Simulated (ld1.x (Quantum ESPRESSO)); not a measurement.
Plane-wave convergence, TM potential for Co (Z = 27)

| Item | Value |
| --- | --- |
| Element | cobalt (Co) |
| Generator | ld1.x (Quantum ESPRESSO) 7.5 |
| Type | norm-conserving Troullier–Martins (Kleinman–Bylander form) |
| Functional | LDA (PZ) |
| Relativity | scalar-relativistic |
| Frozen core | [Ne] |
| Valence charge | 17 |
| Reference configuration | 3s2 3p6 3d7 4s2 4p0 |
| Partial waves | 3s (bound): rc 1.35 bohr; 3p (bound): rc 0.85 bohr; 3d (bound): rc 1.40 bohr |
| Local potential | the d channel |
| Core correction | none |

Occupied shells without a wave of their own: 4s. They enter only through the test configuration that unscreens the potential.

The pseudo-atom Hamiltonian at the reference potential is diagonalised in spherical Bessel functions j_l(qr) that vanish at 20 bohr, with q² up to the cutoff. All-electron valence levels (Ry): 3s -7.4873, 4s -0.4175, 3p -4.8151, 4p -0.1022, 3d -0.6217.

How do the lowest levels (Ry) of each channel move with the cutoff, and are there ghosts?

```tsv
cutoff (Ry)	s #1	s #2	s #3	p #1	p #2	p #3	d #1	f #1	Σ f·Δε (mRy)
8	-6.5305	-0.3137	0.0164	-1.4126	-0.0075	0.0786	0.0621	0.1135	27449.3
18	-7.4476	-0.4041	0.0081	-3.2347	-0.0553	0.0586	0.0615	0.1135	14497.5
35	-7.4772	-0.4201	0.0066	-4.5777	-0.0876	0.0515	0.0594	0.1135	6333.2
55	-7.4860	-0.4395	0.0045	-4.7908	-0.0938	0.0504	-0.1633	0.1135	3439.2
80	-7.4869	-0.4680	0.0012	-4.8051	-0.0950	0.0502	-0.5207	0.1135	792.5
120	-7.4872	-0.4803	-0.0003	-4.8113	-0.0951	0.0502	-0.6199	0.1135	35.7
200	-7.4873	-0.4804	-0.0004	-4.8149	-0.0952	0.0502	-0.6215	0.1135	2.6
350	-7.4873	-0.4805	-0.0004	-4.8152	-0.0952	0.0502	-0.6217	0.1135	0.0
400	-7.4873	-0.4805	-0.0004	-4.8152	-0.0952	0.0502	-0.6217	0.1135	0.0
```

Result: no extra level below or beside the all-electron valence levels (s, p, d, f tested); 10 mRy is reached at 160 Ry and 1 mRy at 260 Ry.

The potential misses its own reference levels by up to 0.9 eV. Its largest configuration-test error is -5328 meV.

Timing: the run behind this took 1.4 s on one thread (processor not recorded).
